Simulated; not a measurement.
Values are calculated unless marked as measured or tabulated.
Task: Ionisation of neutral actinium, [Rn] 6d1 7s2, to Ac+, [Rn] 7s2, under several functionals. Dirac Kohn-Sham, spin-unpolarised, spherical densities, finite nucleus; open shells fill j = l - 1/2 first; a radial shooting solver on a logarithmic mesh with Libxc functionals. Known Delta-SCF values: PBEsol 5.371 eV; BP86 5.473 eV; LDA (Slater exchange, VWN5 correlation) 5.497 eV. What does SOGGA give, and what is its highest occupied eigenvalue?

Result: 5.288 eV by Delta-SCF; the 6d3/2 eigenvalue is -2.357 eV. NIST: 5.380 eV (measured).

Beside tabulated values, note that spin-unpolarised runs miss the spin-polarisation part of the exchange energy of open shells.

Time and hardware: 16 timed runs behind this took 0.23 to 0.28 s of wall time each (median 0.24 s), on one thread (processor not recorded).
